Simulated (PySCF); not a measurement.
PySCF input (M06-2X/def2-TZVPD):

```python
from pyscf import gto, scf, dft

mol = gto.M(
    atom='''
    C    -2.42378440    0.00527456    0.16041090
    C    -1.07798555    0.30311103    0.19688414
    C     0.02692804   -0.53967825    0.33311347
    Cl    1.62681265    0.10845838   -0.28493447
    H    -3.16491006    0.78839470    0.26682218
    H    -2.78352010   -1.01914476    0.18235962
    H    -0.82792627    1.36565531    0.17773636
    H    -0.03040735   -1.59094188    0.07451663
    ''',
    basis='def2-tzvpd',
    charge=-1,
    spin=0,
    verbose=4,
)

mf = dft.RKS(mol, xc='m062x').density_fit(auxbasis='def2-universal-jkfit')
mf.grids.level = 4
mf.conv_tol = 1e-9
mf.max_cycle = 100
mf.max_memory = 1500
mf.kernel()
if not mf.converged:
    mf = mf.newton()
    mf.kernel(mf.make_rdm1())
mf.analyze()
```

Output:

```
PySCF version 2.14.0

[INPUT] verbose = 4
[INPUT] num. atoms = 8
[INPUT] num. electrons = 40
[INPUT] charge = -1
[INPUT] spin (= nelec alpha-beta = 2S) = 0
[INPUT] symmetry False subgroup None
[INPUT] Mole.unit = angstrom
[INPUT] Symbol           X                Y                Z      unit          X                Y                Z       unit  Magmom
[INPUT]  1 C     -2.423784400000   0.005274560000   0.160410900000 AA   -4.580288700993   0.009967473828   0.303132668395 Bohr   0.0
[INPUT]  2 C     -1.077985550000   0.303111030000   0.196884140000 AA   -2.037097455739   0.572796832035   0.372057102871 Bohr   0.0
[INPUT]  3 C      0.026928040000  -0.539678250000   0.333113470000 AA    0.050886620671  -1.019844087885   0.629493226704 Bohr   0.0
[INPUT]  4 Cl     1.626812650000   0.108458380000  -0.284934470000 AA    3.074230364478   0.204956634114  -0.538448111748 Bohr   0.0
[INPUT]  5 H     -3.164910060000   0.788394700000   0.266822180000 AA   -5.980813222281   1.489850061059   0.504220844159 Bohr   0.0
[INPUT]  6 H     -2.783520100000  -1.019144760000   0.182359620000 AA   -5.260090651222  -1.925904477686   0.344609737980 Bohr   0.0
[INPUT]  7 H     -0.827926270000   1.365655310000   0.177736360000 AA   -1.564553901633   2.580714516458   0.335873042777 Bohr   0.0
[INPUT]  8 H     -0.030407350000  -1.590941880000   0.074516630000 AA   -0.057461563674  -3.006444433301   0.140816022426 Bohr   0.0

nuclear repulsion = 131.528429891562
number of shells = 75
number of NR pGTOs = 272
number of NR cGTOs = 193
basis = def2-tzvpd
ecp = {}

******** <class 'pyscf.df.df_jk.DFRKS'> ********
method = DFRKS
initial guess = minao
damping factor = 0
level_shift factor = 0
DIIS = <class 'pyscf.scf.diis.CDIIS'>
diis_start_cycle = 1
diis_space = 8
diis_damp = 0
SCF conv_tol = 1e-09
SCF conv_tol_grad = None
SCF max_cycles = 100
direct_scf = False
XC library pyscf.dft.libxc version 7.1.2
    S. Lehtola, C. Steigemann, M. J. T. Oliveira, and M. A. L. Marques,  SoftwareX 7, 1–5 (2018)
XC functionals = m062x
    Y. Zhao and D. G. Truhlar,  Theor. Chem. Acc. 120, 215 (2008)
    Y. Zhao and D. G. Truhlar,  Theor. Chem. Acc. 120, 215 (2008)
radial grids:
    Treutler-Ahlrichs [JCP 102, 346 (1995); DOI:10.1063/1.469408] (M4) radial grids

becke partition: Becke, JCP 88, 2547 (1988); DOI:10.1063/1.454033
pruning grids: <function nwchem_prune>
grids dens level: 4
symmetrized grids: False
atomic radii adjust function: <function treutler_atomic_radii_adjust>
small_rho_cutoff = 0
Set gradient conv threshold to 3.16228e-05
Initial guess from minao.
tot grids = 177352
******** <class 'pyscf.df.df.DF'> ********
auxbasis = def2-universal-jkfit
init E= -577.175777534591
  HOMO = -0.179371701998868  LUMO = -0.0407029223447744  gap/eV = 3.77337
[...]
cycle= 12 E= -576.870654084675  delta_E= -2.17e-10  |g|= 6.03e-06  |ddm|= 0.000571
  HOMO = -0.00898211801905191  LUMO = 0.13742953088546  gap/eV = 3.98406
Extra cycle  E= -576.870654084675  delta_E= -7.96e-13  |g|= 5.89e-06  |ddm|= 5.81e-05
converged SCF energy = -576.870654084675
**** SCF Summaries ****
Total Energy =                        -576.870654084675380
Nuclear Repulsion Energy =             131.528429891562126
One-electron Energy =                -1060.781973709053545
Two-electron Energy =                  352.382889732816011
Two-electron Coulomb Energy =          398.509254626411177
DFT Exchange-Correlation Energy =      -46.126364893595166
HOMO-LUMO gap [eV] =                     3.984063896165393
**** MO energy ****
MO #1   energy= -102.443074545976  occ= 2
MO #2   energy= -10.3526606082023  occ= 2
MO #3   energy= -10.3504976475321  occ= 2
MO #4   energy= -10.3132051023455  occ= 2
MO #5   energy= -9.60456005048329  occ= 2
MO #6   energy= -7.3260506669844   occ= 2
MO #7   energy= -7.3221862354512   occ= 2
MO #8   energy= -7.32181953070071  occ= 2
MO #9   energy= -0.743271196175655 occ= 2
MO #10  energy= -0.661839689007312 occ= 2
MO #11  energy= -0.530897060774105 occ= 2
MO #12  energy= -0.430027733079221 occ= 2
MO #13  energy= -0.326201718972311 occ= 2
MO #14  energy= -0.30821268796744  occ= 2
MO #15  energy= -0.244078901257846 occ= 2
MO #16  energy= -0.224850086322336 occ= 2
MO #17  energy= -0.216894269046408 occ= 2
MO #18  energy= -0.180634311724571 occ= 2
MO #19  energy= -0.14784464678301  occ= 2
MO #20  energy= -0.00898211801905191 occ= 2
MO #21  energy= 0.13742953088546   occ= 0
MO #22  energy= 0.16240575677115   occ= 0
MO #23  energy= 0.165721801918726  occ= 0
MO #24  energy= 0.177161753951527  occ= 0
MO #25  energy= 0.191646939207669  occ= 0
MO #26  energy= 0.200333296975761  occ= 0
MO #27  energy= 0.232016926678136  occ= 0
MO #28  energy= 0.250782452600465  occ= 0
MO #29  energy= 0.259350445340568  occ= 0
MO #30  energy= 0.269319563049895  occ= 0
MO #31  energy= 0.276524281200883  occ= 0
MO #32  energy= 0.307748092992407  occ= 0
MO #33  energy= 0.316648659848269  occ= 0
MO #34  energy= 0.327855965553595  occ= 0
MO #35  energy= 0.351905043868257  occ= 0
MO #36  energy= 0.356910729348932  occ= 0
MO #37  energy= 0.363109664825139  occ= 0
MO #38  energy= 0.37029758959747   occ= 0
MO #39  energy= 0.383969541638111  occ= 0
MO #40  energy= 0.390161100995592  occ= 0
MO #41  energy= 0.40209444957813   occ= 0
MO #42  energy= 0.41336749044589   occ= 0
MO #43  energy= 0.422249323193731  occ= 0
MO #44  energy= 0.429609429966558  occ= 0
MO #45  energy= 0.436351041183866  occ= 0
MO #46  energy= 0.442522012457703  occ= 0
MO #47  energy= 0.447907811129834  occ= 0
MO #48  energy= 0.457861439935874  occ= 0
MO #49  energy= 0.471624118735028  occ= 0
MO #50  energy= 0.475568947197996  occ= 0
MO #51  energy= 0.479529006753794  occ= 0
MO #52  energy= 0.481272500047275  occ= 0
MO #53  energy= 0.50723865973189   occ= 0
MO #54  energy= 0.510865625426601  occ= 0
MO #55  energy= 0.531448374551846  occ= 0
MO #56  energy= 0.537557905329559  occ= 0
MO #57  energy= 0.543003139690848  occ= 0
MO #58  energy= 0.557839589279346  occ= 0
MO #59  energy= 0.570618590384706  occ= 0
MO #60  energy= 0.582980070307152  occ= 0
MO #61  energy= 0.591452493339798  occ= 0
MO #62  energy= 0.598449405863202  occ= 0
MO #63  energy= 0.6145585097833    occ= 0
MO #64  energy= 0.623142648643698  occ= 0
MO #65  energy= 0.628032131648176  occ= 0
MO #66  energy= 0.647690464690867  occ= 0
MO #67  energy= 0.655689335639206  occ= 0
MO #68  energy= 0.664618094983867  occ= 0
MO #69  energy= 0.701665833643165  occ= 0
MO #70  energy= 0.733194021750025  occ= 0
MO #71  energy= 0.753495582653166  occ= 0
MO #72  energy= 0.780591340871405  occ= 0
MO #73  energy= 0.794745569701286  occ= 0
MO #74  energy= 0.814030970414043  occ= 0
MO #75  energy= 0.8299223338717    occ= 0
MO #76  energy= 0.830880729877247  occ= 0
MO #77  energy= 0.852056487697507  occ= 0
MO #78  energy= 0.85857259185346   occ= 0
MO #79  energy= 0.876465656568195  occ= 0
MO #80  energy= 0.891255914895154  occ= 0
MO #81  energy= 0.899710219321178  occ= 0
MO #82  energy= 0.902820825152751  occ= 0
MO #83  energy= 0.909343984564102  occ= 0
MO #84  energy= 0.920404647894306  occ= 0
MO #85  energy= 0.934510007000555  occ= 0
MO #86  energy= 0.950940192969879  occ= 0
MO #87  energy= 0.971966804093816  occ= 0
MO #88  energy= 0.983790928412058  occ= 0
MO #89  energy= 1.01767765124459   occ= 0
MO #90  energy= 1.03292086495631   occ= 0
MO #91  energy= 1.03828440104305   occ= 0
MO #92  energy= 1.06329072833237   occ= 0
MO #93  energy= 1.12869508577504   occ= 0
MO #94  energy= 1.16358122713886   occ= 0
MO #95  energy= 1.22633646914071   occ= 0
MO #96  energy= 1.23944948648353   occ= 0
MO #97  energy= 1.26991546749903   occ= 0
MO #98  energy= 1.31784431745915   occ= 0
MO #99  energy= 1.37246754786772   occ= 0
MO #100 energy= 1.4108441378095    occ= 0
MO #101 energy= 1.4579521880814    occ= 0
MO #102 energy= 1.48997674957897   occ= 0
MO #103 energy= 1.53785814316185   occ= 0
MO #104 energy= 1.58172970115912   occ= 0
MO #105 energy= 1.61984516347256   occ= 0
MO #106 energy= 1.64143312096489   occ= 0
MO #107 energy= 1.70646183971736   occ= 0
[...]
```

It need not be the lowest isomer of its formula. Whether it binds its extra electron was not tested at this geometry.
